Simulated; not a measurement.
Reaction (substitution at a C–B bond): `CBC(C)Cl` + HCl → `CC(Cl)Cl` + `BC`

Calculated with an electronic-structure code (gas phase, PBE0-D4/def2-TZVP geometries, no zero-point term in ΔE). CCSD(T)/CBS is the MP2 limit (def2-TZVPP, def2-QZVPP) plus CCSD(T) − MP2 in def2-TZVPP, frozen cores. This one scheme is used for every species. Functionals use def2-TZVPP. B3LYP here is the variant with VWN-RPA as its local correlation; programs differ in this. Each species was taken in one conformer, which may not be the lowest. Close contacts that the SMILES don't draw, and that count in the energies: Cl···B 2.30 Å in `CBC(C)Cl`.

```csv
level,ΔE (kJ/mol),difference from CCSD(T)/CBS
PBE-D4,80.5,3.2
r2SCAN-D4,80.0,2.7
PBE0-D4,80.5,3.2
B3LYP-D4,74.7,-2.6
ωB97X-V,71.7,-5.6
ωB97M-V,77.1,-0.2
B2PLYP,72.6,-4.7
PBE,76.5,-0.8
r2SCAN,78.6,1.3
PBE0,76.9,-0.4
B3LYP,68.7,-8.6
HF/def2-TZVPP,58.8,-18.5
MP2/def2-TZVPP,80.4,3.1
SCS-MP2/def2-TZVPP,73.4,-3.9
CCSD/def2-TZVPP,78.6,1.3
CCSD(T)/def2-TZVPP,80.9,3.6
HF/def2-QZVPP,58.4,-18.9
MP2/def2-QZVPP,78.2,0.9
SCS-MP2/def2-QZVPP,71.5,-5.8
HF/CBS(def2),58.4,-18.9
MP2/CBS(def2),76.8,-0.5
CCSD/CBS(def2),74.9,-2.4
CCSD(T)/CBS,77.3,0
```

Largest T1 diagnostic among the species: 0.010.

The D4 term adds +5.9 kJ/mol with B3LYP and +3.7 kJ/mol with PBE0; it sums over pairs of atoms, weighted by their polarisabilities, and B3LYP, whose exchange is more repulsive, gets the larger term. In def2-TZVPP, CCSD(T) changes the Hartree–Fock value by +22.1 kJ/mol (the triples alone add +2.3 kJ/mol) and MP2 changes it by +21.7 kJ/mol.

CCSD(T)/CBS has its own doubt, a few kJ/mol and more with outer-core shells, so smaller differences from it don't rank the levels.

Wall times of runs on species here (2 to 13 atoms): PBE-D4/def2-TZVPP single point (4 runs), 0.25 to 4.8 s each; B3LYP-D4/def2-TZVPP single point (4 runs), 0.25 to 9.5 s each; wB97M-V/def2-TZVPP single point (4 runs), 0.8 to 22 s each; CCSD(T)/def2-TZVPP single point (4 runs), 0.25 s to 5.8 min each. They ran on 2 to 4 threads of Arm Neoverse N1 or Arm Neoverse V2 (where recorded). Some hosts were shared, so the times are rough. The program was a development build.
